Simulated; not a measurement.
Results of a calculation; reference values are marked as such.
Po22+, 62 electrons, occupied as [Kr] 4d10 4f14 5s2.

Code: a radial shooting solver on a logarithmic mesh with Libxc functionals. Model: scalar-relativistic Kohn-Sham, AM05, spin-polarised, spherical densities, finite nucleus; Fermi nuclear charge, rms radius 5.5628 fm.

Energy parts (hartree):
part                       energy
total                 -21985.3813
kinetic                25024.1855
electron-nucleus      -53770.5359
Hartree                 7132.4421
exchange-correlation    -371.4729

Orbitals (lengths in bohr, moments of r in powers of bohr; r(90%) holds 90 % of the orbital's charge):
\begin{tabular}{lrrrr}
orbital & occ. & eigenvalue (hartree) & <r^2> & r(90%) \\ \hline
1s & 2 & -3443.344 & 0.0003360 & 0.0285 \\
2s & 2 & -637.9940 & 0.005077 & 0.102 \\
2p & 6 & -547.5908 & 0.004358 & 0.0974 \\
3s & 2 & -169.5497 & 0.03257 & 0.248 \\
3p & 6 & -143.7876 & 0.03390 & 0.256 \\
3d & 10 & -118.2836 & 0.02806 & 0.240 \\
4s & 2 & -53.96561 & 0.1530 & 0.527 \\
4p & 6 & -45.46099 & 0.1746 & 0.567 \\
4d & 10 & -35.86004 & 0.1913 & 0.604 \\
4f & 14 & -25.29872 & 0.1975 & 0.638 \\
5s & 2 & -23.69235 & 0.6033 & 1.03 \\
\end{tabular}

The highest occupied level is 5s at -644.70 eV. Summed over all electrons, <r^2> = 7.824 bohr^2, which gives a Langevin (diamagnetic) susceptibility term of -6.2 x 10^-6 cm^3/mol.

Cost: the run behind this took 0.4 s of wall time on one thread (processor not recorded).
